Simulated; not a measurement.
BCNCl₂O⁻, that is BCl2(NCO) with one electron more. Total charge -1; doublet. Geometry r2SCAN-D4/def2-SVP, that of the neutral singlet; atoms count from 1.

```xyz
6

B     0.1022    0.7143   -0.6928
Cl   -0.2447    0.3397   -2.3746
Cl    0.6261    2.3346   -0.2595
N    -0.0373   -0.2702    0.2945
C    -0.1629   -1.1387    1.1150
O    -0.2834   -1.9796    1.9175
```

The highest occupied level of the charge -1 doublet lies above zero (up to 1.57 eV). By energy differences its removal costs 0.29 eV (vertical, to the charge 0 singlet, at PBE0-D4/def2-TZVPD); a positive level beside a positive removal energy at the same level points to self-interaction error.

Estimate the Mulliken populations from the PBE0/def2-TZVPD orbitals of the program.


```
atom  charge (e)  spin (α − β)
  B1        0.26          0.70
 Cl2       -0.44          0.05
 Cl3       -0.44          0.05
  N4       -0.05         -0.14
  C5        0.17          0.24
  O6       -0.51          0.10
```
Mulliken values and Mayer orders depend strongly on the basis. With diffuse functions, as here, like atoms can get unlike values, and bond orders come out low.

Where does the spin sit?

Summed by element: B 0.70, Cl 0.10, N -0.14, C 0.24, O 0.10, of 1 unpaired in all. Largest on single atoms: B1 0.70, C5 0.24, N4 -0.14.

And the Mayer bond orders between bonded heavy atoms (over 0.3)?

B1–Cl2 0.74 (1.76 Å); B1–Cl3 0.77 (1.76 Å); B1–N4 1.38 (1.40 Å); N4–C5 2.25 (1.20 Å); C5–O6 1.59 (1.17 Å).
